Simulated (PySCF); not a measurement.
Cost against size for one kind of job: GIAO PBE0/pcSseg-1 NMR shielding, non-relativistic, gas phase (PySCF); work: shieldings, charges and field gradients. Hardware: an Arm Neoverse N1 with one thread (shared host). Other jobs ran on the host; a repeat could differ by tens of per cent or more.

| species (SMILES) | atoms | electrons | basis functions | SCF cycles | wall time |
| --- | --- | --- | --- | --- | --- |
| C/C(Cl)=C\Cl | 9 | 56 | 119 | 13 | 14 s |
| F/C=C1/C[C@@H]1B(F)F | 12 | 60 | 156 | 14 | 24 s |
| C=C[N+](C)(C)C | 18 | 48 | 162 | 13 | 31 s |
| CC[NH+]1CCC1 | 18 | 48 | 162 | 12 | 31 s |
| [GeH3][O][SiH2][GeH3] | 12 | 94 | 163 | 12 | 38 s |
| CC(C)O[SiH2]N | 17 | 58 | 164 | 13 | ? |
| C=CCP(CC)C(=C)C | 24 | 78 | 235 | 14 | 93 s |
| C[Se][Si@H](C)[SiH2][SiH2][SiH3] | 21 | 116 | 241 | 11 | 1.8 min |

Problem. Estimate the withheld figures.

Solution. `CC(C)O[SiH2]N`: 35 s.

Problem. With all rows, how does the wall time grow with the number of basis functions N?

Solution. A straight line through log(time) against log(N) has slope 2.9 between N = 119 and 241, and the rows scatter about it by a factor of about 1.1 (standard error of the fit). This is a fit to these rows, whose iteration counts differ, not the method's formal scaling.

Problem. Which species took longest, and how many times the shortest run?

Solution. `C[Se][Si@H](C)[SiH2][SiH2][SiH3]`, at 1.8 min: about 7.7 times the shortest (14 s).
